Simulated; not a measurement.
The numbers below are computed, except where a source is named.
Ru III, 42 electrons, occupied as [Kr] 4d5 4f1 (not the ground configuration).

Level of theory: Dirac Kohn-Sham, PBE, spin-unpolarised, spherical densities, finite nucleus; open shells fill j = l - 1/2 first; Fermi nuclear charge, rms radius 4.4809 fm (a radial shooting solver on a logarithmic mesh with Libxc functionals).

Energy parts (Ry):
total: -9059.46869
kinetic: 9427.53515
electron-nucleus: -21828.75956
Hartree: 3607.14187
exchange-correlation: -265.38615

Orbitals (lengths in bohr, moments of r in powers of bohr; r(90%) holds 90 % of the orbital's charge):
| orbital | occ. | eigenvalue (Ry) | r(90%) | <r> |
|---|---|---|---|---|
| 1s1/2 | 2 | -1613.650 | 0.0599 | 0.03344 |
| 2s1/2 | 2 | -233.8325 | 0.225 | 0.1453 |
| 2p1/2 | 2 | -216.2297 | 0.202 | 0.1236 |
| 2p3/2 | 4 | -206.6073 | 0.209 | 0.1284 |
| 3s1/2 | 2 | -42.96751 | 0.594 | 0.4024 |
| 3p1/2 | 2 | -36.13899 | 0.597 | 0.3956 |
| 3p3/2 | 4 | -34.50575 | 0.613 | 0.4062 |
| 3d3/2 | 4 | -22.42273 | 0.608 | 0.3820 |
| 3d5/2 | 6 | -22.10445 | 0.613 | 0.3855 |
| 4s1/2 | 2 | -7.72094 | 1.47 | 1.011 |
| 4p1/2 | 2 | -5.66846 | 1.61 | 1.090 |
| 4p3/2 | 4 | -5.41216 | 1.65 | 1.118 |
| 4d3/2 | 4 | -2.33027 | 2.23 | 1.439 |
| 4d5/2 | 1 | -2.30000 | 2.25 | 1.452 |
| 4f5/2 | 1 | -0.46596 | 7.95 | 5.307 |
| 4f7/2 | 0 | -0.46591 | 7.95 | 5.308 |
| 5s1/2 | 0 | -1.71498 | 3.74 | 2.594 |
| 5p1/2 | 0 | -1.26984 | 4.45 | 3.048 |
| 5p3/2 | 0 | -1.23799 | 4.55 | 3.119 |
| 5d3/2 | 0 | -0.69883 | 6.67 | 4.612 |
| 5d5/2 | 0 | -0.69578 | 6.70 | 4.634 |

The highest occupied level is 4f5/2 at -6.340 eV. The configuration is held as typed, so some empty levels lie below it. The electron density at the nucleus is 1.101e+05 e/bohr^3.

Run on one thread of a shared host, so times are rough (Arm Neoverse V2): 0.14 s of CPU time, 0.14 s wall, 15 iterations on 2254 mesh points.
